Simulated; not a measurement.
Results of a calculation; reference values are marked as such.
The nobelium ion No45.25+, configuration [Ar] 3d10 4s2 4p(up 3, down 2.75) 4d10 4f11 (fractional occupations, a model configuration). Code: a radial shooting solver on a logarithmic mesh with Libxc functionals. Model: scalar-relativistic Kohn-Sham, SCAN, spin-polarised, spherical densities, finite nucleus; open shells are filled with parallel spins first (spin-orbit coupling, left out, can overturn this in heavy ions); meta-GGA in the generalised Kohn-Sham scheme; Fermi nuclear charge, rms radius 5.9 fm (estimated from 0.836 A^(1/3) + 0.57 fm).

Unscreened Slater integrals over Kohn-Sham orbitals (hartree). They are taken over the spin-up orbitals.

F0(4f,4f): 3.3114
F2(4f,4f): 1.7623
F4(4f,4f): 1.1522
F6(4f,4f): 0.84372
F0(4f,4d): 3.1613
F2(4f,4d): 1.5761
F4(4f,4d): 1.0235
G1(4f,4d): 1.6272
G3(4f,4d): 1.1194
G5(4f,4d): 0.82144
F0(4f,4p): 3.1880
F2(4f,4p): 1.6128
G2(4f,4p): 1.2955
G4(4f,4p): 0.94681
F0(4d,4d): 3.0816
F2(4d,4d): 1.5714
F4(4d,4d): 1.0678
F0(4d,4p): 3.1022
F2(4d,4p): 1.5902
G1(4d,4p): 1.9917
G3(4d,4p): 1.2701
F0(4p,4p): 3.1310
F2(4p,4p): 1.6296

Derived for the open shells (J is the average intra-shell exchange parameter used in DFT+U). 4p: J = F2/5 = 0.3259 hartree. 4f: F4/F2 = 0.654, F6/F2 = 0.479, J = (286 F2 + 195 F4 + 250 F6)/6435 = 0.1460 hartree.

Time and hardware: the run behind this took 0.34 s on one thread (processor not recorded).
